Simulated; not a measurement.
Values are calculated unless marked as measured or tabulated.
Cf II, configuration [Rn] 5f10 7s1 (the NIST ground configuration).

Code: a radial shooting solver on a logarithmic mesh with Libxc functionals. Model: non-relativistic Kohn-Sham, LDA (Slater exchange, Perdew-Wang correlation), spin-unpolarised, spherical densities, point nucleus; relativity is left out, which matters for an element this heavy.

Energy parts (hartree):
| part | energy |
|---|---|
| total | -29811.0233 |
| kinetic | 29803.2860 |
| electron-nucleus | -70733.1777 |
| Hartree | 11591.1056 |
| exchange-correlation | -472.2371 |

Orbitals (lengths in bohr, moments of r in powers of bohr; <r^-3> diverges for s and p1/2; r(max) is where P^2 peaks):
orbital  occ.  eigenvalue (hartree)  <r^-3>      <r>      <r^2>   r(max)
1s          2             -4207.314       -  0.01543  0.0003180  0.01025
2s          2             -739.2967       -  0.06442   0.004858  0.05535
2p          6             -717.0072   34270  0.05427   0.003560  0.04278
3s          2             -190.2047       -   0.1596    0.02899   0.1490
3p          6             -179.1084    7865   0.1511    0.02635   0.1394
3d         10             -158.3076    1442   0.1305    0.01981   0.1083
4s          2             -49.54351       -   0.3369     0.1275   0.3224
4p          6             -44.30169    2094   0.3352     0.1271   0.3184
4d         10             -34.47599   355.9   0.3289     0.1240   0.3048
4f         14             -20.75407   95.03   0.3111     0.1122   0.2550
5s          2             -10.88662       -   0.6830     0.5208   0.6510
5p          6              -8.77140   530.4   0.7081     0.5623   0.6674
5d         10              -5.02484   76.27   0.7760     0.6833   0.7074
6s          2              -1.61654       -    1.560      2.723    1.405
6p          6              -1.04572   75.23    1.769      3.531    1.544
5f         10              -0.66859   11.06    1.086      1.433   0.8358
7s          1              -0.29411       -    4.175      19.48    3.697

The highest occupied level is 7s at -8.003 eV. The density falls to 0.001 e/bohr^3 at r = 4.63 bohr. Summed over all electrons, <r^2> = 75.97 bohr^2, which gives a Langevin (diamagnetic) susceptibility term of -60.2 x 10^-6 cm^3/mol. The electron density at the nucleus is 6.8e+05 e/bohr^3. For comparison, the ionisation energy in NIST's Atomic Spectra Database is 12.0 eV (semi-empirical). In exact Kohn-Sham theory the highest level is minus the ionisation energy, but local and semilocal functionals leave it too shallow, through self-interaction and a potential that decays too fast; potentials with the right tail come closer.

Beside tabulated values, note that spin-unpolarised runs miss the spin-polarisation part of the exchange energy of open shells.

Cost: the calculation behind this took 0.16 s of wall time on one thread (processor not recorded).
